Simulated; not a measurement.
Exchange energies: the exact (Fock) value of the Kohn-Sham orbitals and density-functional approximations, as 100 (|E| - |E exact|)/|E exact|, negative where the magnitude is too small. Species: Bi4+ [Xe] 4f14 5d10 6s1; Mc [Rn] 5f14 6d10 7s2 7p3; Yb [Xe] 4f14 6s2. All-electron calculation, non-relativistic Kohn-Sham, PBE, spin-polarised, spherical densities, point nucleus. Program: a radial shooting solver on a logarithmic mesh with Libxc functionals. Every spin shell is full or empty, so the densities are truly spherical. Functionals are evaluated on that one density, not self-consistently.

| functional | Bi4+ | Mc | Yb |
|---|---|---|---|
| exact (hartree) | -365.116 | -620.459 | -275.800 |
| LDA | -3.77 | -3.26 | -3.79 |
| PBE | -0.37 | -0.36 | -0.07 |
| PBEsol | -1.80 | -1.59 | -1.63 |
| PW91 | +0.02 | 0.00 | +0.33 |
| AM05 | -3.58 | -3.12 | -3.57 |
| SOGGA | -1.81 | -1.59 | -1.64 |
| G96 | +0.44 | +0.44 | +0.73 |
| SCAN | +0.03 | -0.08 | +0.29 |
| r2SCAN | -0.20 | -0.29 | +0.05 |
| MS2 | -0.69 | -0.72 | -0.40 |
| Tao-Mo | -0.86 | -0.85 | -0.57 |
| TASK | -1.79 | -1.61 | -1.79 |

Cost: 3 timed runs behind this took 0.31 to 0.41 s of wall time each, on one thread (processor not recorded).
